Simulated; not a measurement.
Reactions of `C[O][InH][Br]`.

Isolated molecules relaxed with PBE0-D4/def2-TZVP; ΔE leaves out vibrations. CBS: MP2 limit from def2 TZ/QZ plus the TZ coupled-cluster correction, frozen cores. This one scheme is used for every species. DFT in def2-TZVPP. def2 core potentials past Kr. For Br, In, Sn outer-core shells are correlated without core-valence functions, which leaves a few kJ/mol of doubt a bond. Scalar relativity is left out up to krypton. Each species was taken in one conformer, which may not be the lowest.

```csv
reaction,CCSD(T)/CBS(def2) (eV)
`C[O][InH][Br]` + `C[O][SnH2][OH]` → `C[O][InH2]` + `C[O][SnH]([OH])[Br]`,0.26
`C[O][InH][Br]` + `C=CCC` → `C[O][InH][CH3]` + `C=CCBr`,1.75
`C[O][InH][Br]` + `F[Si]Cl` → `C[O][InH][Cl]` + `F[Si]Br`,0.23
`C[O][InH][Br]` + `CCO[SiH2]C` → `[CH3][InH][Br]` + `CCO[SiH2]OC`,?
`C[O][InH][Br]` + `C[N](C)[In]([Cl])[Cl]` → `C[N](C)[InH][Br]` + `C[O][In]([Cl])[Cl]`,0.09
`C[O][InH][Br]` + `CO[Si](N)(F)Cl` → `C[O][InH][O]C` + `N[Si](F)(Cl)Br`,?
```

Fill in the missing values. (Best estimate.)

Computed: `C[O][InH][Br]` + `CCO[SiH2]C` → `[CH3][InH][Br]` + `CCO[SiH2]OC`: -0.67 eV; `C[O][InH][Br]` + `CO[Si](N)(F)Cl` → `C[O][InH][O]C` + `N[Si](F)(Cl)Br`: +1.48 eV.

Largest T1 diagnostic: 0.017, for `C[O][InH2]`.

Wall times of runs on species here: PBE0-D4/def2-TZVP vibrational analysis (16 runs), 9.5 s to 3.9 min each. They ran on 2 to 4 threads of various AMD EPYC, Arm Neoverse and Intel Xeon processors (where recorded), plus one NVIDIA H100 GPU for 3 of the runs. Some shared hosts and GPUs; development build.
